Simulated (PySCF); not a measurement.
A series of related molecules.

All values: CAM-B3LYP/def2-SVPD (PySCF) at PBE0-D3(BJ)/def2-SVP geometries, gas phase, one conformer each. Core orbitals are frozen in the response; Δα² is half the sum of the squared differences of the principal polarisabilities.

**Question.** Rank by vertical ionisation energy (ΔSCF), lowest first.
A. `O=C(CC[SiH3])O[SiH3]`
B. `C(C(O[SiH3])=O)C(Cl)(Cl)Cl`
C. `C=CCCC(=O)O[SiH3]`
D. `CC(C)(C)CC(=O)O[SiH3]`
E. `C[S@@](=O)CC(=O)O[SiH3]`
F. `O=C(CC(F)(F)F)O[SiH3]`

**Answer.** E (9.11 eV), C (9.72 eV), D (10.28 eV), A (10.48 eV), B (10.89 eV), F (11.20 eV).

**Question.** Rank by dipole moment, lowest first.
A. `[N:1]#[C:2][CH2:3][C:4](=[O:5])[O:6][SiH3:7]` with C2–C3–C4–O5 -156°, C3–C4–O6–Si7 179°
B. `[CH3:1][C:2]([CH3:3])([CH3:4])[CH2:5][C:6](=[O:7])[O:8][SiH3:9]` with C2–C5–C6–O7 78°, C5–C6–O8–Si9 176°
C. `[O:1]=[C:2]([CH2:3][CH2:4][SiH3:5])[O:6][SiH3:7]` with O1–C2–C3–C4 13°, C2–C3–C4–Si5 -54°, O1–C2–O6–Si7 2°
D. `[O:1]=[C:2]([CH2:3][C:4]([F:5])([F:6])[F:7])[O:8][SiH3:9]` with O1–C2–C3–C4 -145°, O1–C2–O8–Si9 1°
E. `[O:1]=[C:2]([CH2:3][C:4]([Cl:5])([Cl:6])[Cl:7])[O:8][SiH3:9]` with O1–C2–C3–C4 149°, O1–C2–O8–Si9 -3°
F. `[CH3:1][O:2][B:3]([CH2:4][C:5](=[O:6])[O:7][SiH3:8])[O:9][CH3:10]` with C1–O2–B3–C4 178°, O2–B3–C4–C5 -88°, B3–C4–C5–O6 104°, C4–C5–O7–Si8 178°, O2–B3–O9–C10 -179°

**Answer.** E (1.16 D), D (1.36 D), B (1.70 D), C (2.22 D), A (2.50 D), F (3.04 D).

**Question.** Rank by polarisability anisotropy Δα, lowest first.
A. `[O:1]=[C:2]([CH2:3][C:4]([Cl:5])([Cl:6])[Cl:7])[O:8][SiH3:9]` with O1–C2–C3–C4 149°, O1–C2–O8–Si9 -3°
B. `[O:1]=[C:2]([CH2:3][B:4]([F:5])[F:6])[O:7][SiH3:8]` with O1–C2–C3–B4 -98°, C2–C3–B4–F5 -27°, O1–C2–O7–Si8 3°
C. `[O:1]=[C:2]([CH2:3][C:4]([F:5])([F:6])[F:7])[O:8][SiH3:9]` with O1–C2–C3–C4 -145°, O1–C2–O8–Si9 1°
D. `[O:1]=[C:2]([CH2:3][CH2:4][F:5])[O:6][SiH3:7]` with O1–C2–C3–C4 0°, C2–C3–C4–F5 180°, O1–C2–O6–Si7 0°
E. `[O:1]=[C:2]([CH2:3][CH2:4][SiH3:5])[O:6][SiH3:7]` with O1–C2–C3–C4 13°, C2–C3–C4–Si5 -54°, O1–C2–O6–Si7 2°
F. `[CH3:1][C:2]#[C:3][CH2:4][C:5](=[O:6])[O:7][SiH3:8]` with C3–C4–C5–O6 142°, C4–C5–O7–Si8 180°

**Answer.** C (2.58 Å³), B (2.81 Å³), D (3.27 Å³), A (3.54 Å³), E (4.26 Å³), F (5.75 Å³).

All values together:

| SMILES | formula | μ (D) | HOMO (eV) | LUMO (eV) | α (Å³) | Δα (Å³) | electrons | α per electron (Å³) | ΔSCF removal energy (eV) |
| --- | --- | --- | --- | --- | --- | --- | --- | --- | --- |
| COB(CC(=O)O[SiH3])OC | C4H11BO4Si | 3.04 | -9.60 | 0.71 | 14.99 | 2.83 | 86 | 0.174 | 10.32 |
| C[Si](C)(C)OCC(=O)O[SiH3] | C5H14O3Si2 | 1.88 | -9.16 | 0.78 | 17.67 | 3.48 | 96 | 0.184 | 9.79 |
| O=C(CCF)O[SiH3] | C3H7FO2Si | 1.92 | -10.13 | 0.75 | 10.32 | 3.27 | 64 | 0.161 | 10.97 |
| C[S@@](=O)CC(=O)O[SiH3] | C3H8O3SSi | 3.77 | -8.35 | 0.15 | 14.07 | 5.32 | 80 | 0.176 | 9.11 |
| CC(C)(C)CC(=O)O[SiH3] | C6H14O2Si | 1.70 | -9.60 | 0.88 | 15.51 | 3.73 | 80 | 0.194 | 10.28 |
| CC#CCC(=O)O[SiH3] | C5H8O2Si | 2.14 | -8.78 | 0.80 | 13.58 | 5.75 | 68 | 0.200 | 9.62 |
| O=C(CB(F)F)O[SiH3] | C2H5BF2O2Si | 1.84 | -10.05 | 0.55 | 10.17 | 2.81 | 70 | 0.145 | 10.91 |
| O=C(CC(F)(F)F)O[SiH3] | C3H5F3O2Si | 1.36 | -10.34 | 0.47 | 10.44 | 2.58 | 80 | 0.130 | 11.20 |
| O=C(CC(Cl)(Cl)Cl)O[SiH3] | C3H5Cl3O2Si | 1.16 | -10.15 | 0.06 | 16.02 | 3.54 | 104 | 0.154 | 10.89 |
| O=C(CC[SiH3])O[SiH3] | C3H10O2Si2 | 2.22 | -9.79 | 0.78 | 14.23 | 4.26 | 72 | 0.198 | 10.48 |
| N#CCC(=O)O[SiH3] | C3H5NO2Si | 2.50 | -10.36 | 0.32 | 10.44 | 3.32 | 60 | 0.174 | 11.22 |
| C=CCCC(=O)O[SiH3] | C5H10O2Si | 1.61 | -8.84 | 0.86 | 13.62 | 2.86 | 70 | 0.195 | 9.72 |

Conformers: `[CH3:1][O:2][B:3]([CH2:4][C:5](=[O:6])[O:7][SiH3:8])[O:9][CH3:10]` with C1–O2–B3–C4 178°, O2–B3–C4–C5 -88°, B3–C4–C5–O6 104°, C4–C5–O7–Si8 178°, O2–B3–O9–C10 -179°; `[CH3:1][Si:2]([CH3:3])([CH3:4])[O:5][CH2:6][C:7](=[O:8])[O:9][SiH3:10]` with Si2–O5–C6–C7 85°, O5–C6–C7–O8 -169°, C6–C7–O9–Si10 180°; `[O:1]=[C:2]([CH2:3][CH2:4][F:5])[O:6][SiH3:7]` with O1–C2–C3–C4 0°, C2–C3–C4–F5 180°, O1–C2–O6–Si7 0°; `[CH3:1][S@@:2](=[O:3])[CH2:4][C:5](=[O:6])[O:7][SiH3:8]` with C1–S2–C4–C5 78°, S2–C4–C5–O6 -48°, C4–C5–O7–Si8 -179°; `[CH3:1][C:2]([CH3:3])([CH3:4])[CH2:5][C:6](=[O:7])[O:8][SiH3:9]` with C2–C5–C6–O7 78°, C5–C6–O8–Si9 176°; `[CH3:1][C:2]#[C:3][CH2:4][C:5](=[O:6])[O:7][SiH3:8]` with C3–C4–C5–O6 142°, C4–C5–O7–Si8 180°; `[O:1]=[C:2]([CH2:3][B:4]([F:5])[F:6])[O:7][SiH3:8]` with O1–C2–C3–B4 -98°, C2–C3–B4–F5 -27°, O1–C2–O7–Si8 3°; `[O:1]=[C:2]([CH2:3][C:4]([F:5])([F:6])[F:7])[O:8][SiH3:9]` with O1–C2–C3–C4 -145°, O1–C2–O8–Si9 1°; `[O:1]=[C:2]([CH2:3][C:4]([Cl:5])([Cl:6])[Cl:7])[O:8][SiH3:9]` with O1–C2–C3–C4 149°, O1–C2–O8–Si9 -3°; `[O:1]=[C:2]([CH2:3][CH2:4][SiH3:5])[O:6][SiH3:7]` with O1–C2–C3–C4 13°, C2–C3–C4–Si5 -54°, O1–C2–O6–Si7 2°; `[N:1]#[C:2][CH2:3][C:4](=[O:5])[O:6][SiH3:7]` with C2–C3–C4–O5 -156°, C3–C4–O6–Si7 179°; `[CH2:1]=[CH:2][CH2:3][CH2:4][C:5](=[O:6])[O:7][SiH3:8]` with C1–C2–C3–C4 103°, C2–C3–C4–C5 -73°, C3–C4–C5–O6 -23°, C4–C5–O7–Si8 179°.

**Question.** By how much does the ΔSCF value exceed −ε(HOMO) over the species that have both?

**Answer.** By 0.63 to 0.88 eV, 0.78 eV on average, over 12 species.

Run times: 12 timed runs behind this (TDDFT CAM-B3LYP/def2-SVPD; inputs of 12 to 24 atoms) needed 2.9 to 23 min of wall time each (median 4.8 min), on one thread of various Arm Neoverse processors. The hosts were shared with other jobs, which can slow a run.
